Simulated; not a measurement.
`[SiH3][AlH][S][SiH3]` + `[AlH2][SH]` → `[AlH2][S][AlH][SiH3]` + `[SiH3]S` at 500 K and 1 bar (ligand exchange at the Al–S bond).

Program: an electronic-structure code. Geometries: PBE0-D4/def2-TZVP. ΔE: electronic, gas phase. CBS: MP2 limit from def2 TZ/QZ plus the TZ coupled-cluster correction, frozen cores. This one scheme is used for every species. Each species was taken in one conformer, which may not be the lowest. Close contacts that the SMILES don't draw, and that count in the energies: H···Al 2.01 Å in `[AlH2][S][AlH][SiH3]`.

```tsv
species	CCSD(T)/CBS energy (Eh)	H − E (kJ/mol)	S (J/(mol·K))
`[SiH3][AlH][S][SiH3]`	-1222.20542	211.4	468.4
`[AlH2][SH]`	-641.61836	86.7	303.7
`[AlH2][S][AlH][SiH3]`	-1174.55075	180.4	443.9
`[SiH3]S`	-689.27336	117.6	310.5
```

H − E and S are ideal-gas, rigid-rotor, harmonic terms from PBE0-D4/def2-TZVP, for one conformer and one mirror image of each species. 1 Eh = 2625.50 kJ/mol, R = 8.31446 J/(mol·K).

Task: By hand: ΔE, ΔH, ΔS and ΔG.

Result: ΔE = (-1174.55075) + (-689.27336) − (-1222.20542) − (-641.61836) = -0.00033 Eh = -0.9 kJ/mol. Δ(H − E) = 180.4 + 117.6 − 211.4 − 86.7 = -0.1, so ΔH = -1.0 kJ/mol. ΔS = 443.9 + 310.5 − 468.4 − 303.7 = -17.7 J/(mol·K). ΔG = -1.0 − 500 × (-17.7)/1000 = 7.8 kJ/mol.

Task: By hand: the equilibrium constant, and the temperature at which ΔG would vanish if ΔH and ΔS stayed fixed.

Result: log₁₀ K = −ΔG/(RT ln 10) = -0.8. ΔG = 0 at ΔH/ΔS = 56 K, though so small a ΔH makes that figure unsure.

TΔS isn't small against ΔH here. A doubt of 5 kJ/mol in ΔE shifts log₁₀ K by 0.5 here. Other conformers and mirror images would add mixing entropy, several J/(mol·K) or more a flexible species. Modes under 60 cm⁻¹, often nearly free rotors, make the harmonic entropy too high. These are equilibria of isolated gas molecules and say nothing of rates. Largest T1 diagnostic: 0.013 (customary marks: 0.02 for closed shells, 0.045 for open ones).

Wall-clock times of runs on species here (5 to 11 atoms): PBE0-D4/def2-TZVP relaxation (4 runs), 7.5 s to 2.3 min each; PBE0-D4/def2-TZVP vibrational analysis (4 runs), 28 s to 4.4 min each. They ran on 2 to 4 threads of Arm Neoverse V1 or Arm Neoverse V2 (where recorded). Some hosts were shared, so the times are rough. The program was a development build.
